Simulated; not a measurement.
Coupled-cluster diagnostics for Ag(CO)(vinyl) (C3H3AgO).

Geometry of the singlet (r2SCAN-D4/def2-SVP):

Cartesian coordinates in Å:
```
Ag 0.3191 1.0489 -0.3846
C 0.2802 3.0453 -0.6016
O 0.2373 4.1735 -0.7155
C 0.3332 -0.9839 -0.1545
C -0.5061 -1.6918 0.6259
H 1.0811 -1.5796 -0.7039
H -1.2970 -1.2240 1.2265
H -0.4478 -2.7883 0.7076
```

In the def2 sets Ag takes a core potential; there is no spin–orbit coupling. Correlated methods freeze 4 core orbitals; core or outer-core shells of Ag are correlated, in sets that lack core-valence functions.

Q: Estimate the CCSD(T) correlation energy, the shares of MP2 and (T), T1 and the reference's ⟨S²⟩ for: charge 0, singlet, own geometry in def2-TZVP; and the rough time on 4 threads of Arm Neoverse V2 on a shared host.

A: 
```
                          state      basis  correlation (eV)  MP2 share (%)  (T) share (%)     T1  ⟨S²⟩ (pure)  wall time
charge 0, singlet, own geometry  def2-TZVP           -33.586           97.7            4.0  0.018  0.00 (0.00)       70 s
```
Customary marks for T1 are 0.02 (closed shells), 0.045 (open shells) and about 0.05 (3d metals). T1 stays under 0.02 throughout.
